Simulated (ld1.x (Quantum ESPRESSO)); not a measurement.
chromium (Cr): excitation energies, all-electron against RRKJ

ld1.x (Quantum ESPRESSO) 7.5 input, shortened:

```
&input
   title='Cr', zed=24., rel=1, dft='PBE', iswitch=3,
   config='[Ar] 3d5 4s0 4p1 4f-2'
 /
 &inputp
   pseudotype=2, tm=.false., lloc=2,
   nlcc=.false.
 /
4
3S  1  0   2.00   0.00  1.10  1.10  0.0
3P  2  1   6.00   0.00  1.05  1.05  0.0
4F  4  3  -2.00   0.40  1.10  1.10  0.0
3D  3  2   5.00   0.00  1.10  1.10  0.0
 &test
   configts(1)='3s2 3p6 3d5 4s0 4p1'
 /
```

Occupied shells without a wave of their own: 4p. They enter only through the test configuration that unscreens the potential.

Energies are relative to the spin-unpolarised reference configuration 3s2 3p6 3d5 4s0 4p1; without spin polarisation the order of configurations can differ from experiment.

```tsv
valence configuration	charge	ΔE all-electron (eV)	error AE − PS (meV)
3s2 3p6 3d5 4s1 4p0	0	-3.121	+63
3s2 3p6 3d5 4s0 4p0	+1	3.780	+5.1
3s2 3p6 3d4 4s0 4p0	+2	19.832	+9.6
3s2 3p6 3d5.5 4s0.5 4p0	0	-2.395	+29
3s2 3p6 3d2 4s0 4p0	+4	98.941	+47
3s2 3p6 3d6 4s0 4p0	0	-1.389	+1.4
3s2 3p6 3d4 4s2 4p0	0	-3.221	+175
```

Time and hardware: the run behind this took 2.2 s on one thread (processor not recorded).
